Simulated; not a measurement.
The numbers below are computed, except where a source is named.
Species: Cs4+. Configuration: [Kr] 4d10 5s2 5p3. Code: a radial shooting solver on a logarithmic mesh with Libxc functionals. Model: scalar-relativistic Kohn-Sham, PBE, spin-unpolarised, spherical densities, finite nucleus; Fermi nuclear charge, rms radius 4.8041 fm.

Local quantities along the radius. ELF = 1/(1 + alpha^2) is the electron localisation function; alpha = (tau - tau_W)/tau_unif compares the Pauli kinetic energy density with that of the uniform gas; s = |grad rho|/(2 (3 pi^2)^(1/3) rho^(4/3)) is the reduced gradient; -r V(r) is the screened charge that the Kohn-Sham potential presents (atomic units). tau is taken from the large components.

| r (bohr) | ELF | alpha | s | -r V(r) |
|---|---|---|---|---|
| 0.002171 | 0.999 | 0.02572 | 0.5875 | 54.41 |
| 0.002895 | 0.999 | 0.02830 | 0.5499 | 54.20 |
| 0.003862 | 0.999 | 0.03263 | 0.5289 | 53.92 |
| 0.00511 | 0.998 | 0.03966 | 0.5229 | 53.55 |
| 0.006815 | 0.997 | 0.05212 | 0.5316 | 53.07 |
| 0.00909 | 0.994 | 0.07519 | 0.5565 | 52.43 |
| 0.01212 | 0.985 | 0.1218 | 0.5993 | 51.60 |
| 0.01617 | 0.951 | 0.2260 | 0.6592 | 50.56 |
| 0.02157 | 0.816 | 0.4753 | 0.7178 | 49.24 |
| 0.02876 | 0.501 | 0.9986 | 0.7007 | 47.59 |
| 0.03836 | 0.320 | 1.456 | 0.5042 | 45.58 |
| 0.05117 | 0.456 | 1.092 | 0.3003 | 43.20 |
| 0.06825 | 0.703 | 0.6499 | 0.3122 | 40.41 |
| 0.0903 | 0.730 | 0.6078 | 0.4379 | 37.24 |
| 0.1204 | 0.465 | 1.073 | 0.5083 | 33.57 |
| 0.1606 | 0.346 | 1.373 | 0.2929 | 29.58 |
| 0.2142 | 0.652 | 0.7312 | 0.2443 | 25.52 |
| 0.2858 | 0.751 | 0.5762 | 0.4744 | 21.45 |
| 0.3811 | 0.343 | 1.385 | 0.6973 | 17.57 |
| 0.5083 | 0.308 | 1.499 | 0.2219 | 14.05 |
| 0.678 | 0.756 | 0.5679 | 0.3145 | 10.98 |
| 0.9043 | 0.644 | 0.7429 | 0.6354 | 8.417 |
| 1.206 | 0.294 | 1.549 | 0.7875 | 6.631 |
| 1.609 | 0.464 | 1.075 | 0.6966 | 5.635 |
| 2.128 | 0.708 | 0.6427 | 1.174 | 5.036 |
| 2.839 | 0.424 | 1.165 | 2.657 | 4.605 |
| 3.786 | 0.037 | 5.083 | 7.831 | 4.410 |
| 5.05 | 0.000 | 51.99 | 34.31 | 4.145 |

On this mesh the ELF has minima near r = 0.038, 0.14, 0.44, 1.2 bohr, which separate the shells, and maxima near 0.079 (0.75), 0.29 (0.75), 0.68 (0.76), 2.1 (0.71).

Run time: the run behind this took 0.13 s (wall time) on one thread (processor not recorded).
